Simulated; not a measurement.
Values are calculated unless marked as measured or tabulated.
Species: Ra IV. Configuration: [Xe] 4f14 5d9 6s2 6p5 5f1 (not the ground configuration). Level of theory: Dirac Kohn-Sham, PBE, spin-unpolarised, spherical densities, point nucleus; open shells fill j = l - 1/2 first (a radial shooting solver on a logarithmic mesh with Libxc functionals).

Unscreened Slater integrals over Kohn-Sham orbitals (eV). Large and small components are both included. Empty in this configuration: 6d3/2.

F0(5f5/2,5f5/2): 14.118
F2(5f5/2,5f5/2): 6.8797
F4(5f5/2,5f5/2): 4.4097
F0(5f5/2,6p3/2): 12.796
F2(5f5/2,6p3/2): 6.1671
G2(5f5/2,6p3/2): 4.7991
G4(5f5/2,6p3/2): 3.4349
F0(5f5/2,6p1/2): 13.651
G2(5f5/2,6p1/2): 5.6331
F0(5f5/2,6s1/2): 14.499
G3(5f5/2,6s1/2): 5.1322
F0(5f5/2,6d3/2): 10.351
F2(5f5/2,6d3/2): 4.2552
G1(5f5/2,6d3/2): 3.3784
G3(5f5/2,6d3/2): 2.3989
F0(6p3/2,6p3/2): 12.086
F2(6p3/2,6p3/2): 6.6517
F0(6p3/2,6p1/2): 12.688
G2(6p3/2,6p1/2): 6.6831
F0(6p3/2,6s1/2): 13.239
G1(6p3/2,6s1/2): 8.0056
F0(6p3/2,6d3/2): 10.065
F2(6p3/2,6d3/2): 5.0450
G1(6p3/2,6d3/2): 5.7306
G3(6p3/2,6d3/2): 3.6213
F0(6p1/2,6p1/2): 13.439
F0(6p1/2,6s1/2): 14.145
G1(6p1/2,6s1/2): 9.6905
F0(6p1/2,6d3/2): 10.349
G1(6p1/2,6d3/2): 4.7141
F0(6s1/2,6s1/2): 15.017
F0(6s1/2,6d3/2): 10.597
G2(6s1/2,6d3/2): 2.8170
F0(6d3/2,6d3/2): 8.9172
F2(6d3/2,6d3/2): 4.8420

The calculation behind this took 0.31 s of wall time on one thread (processor not recorded).
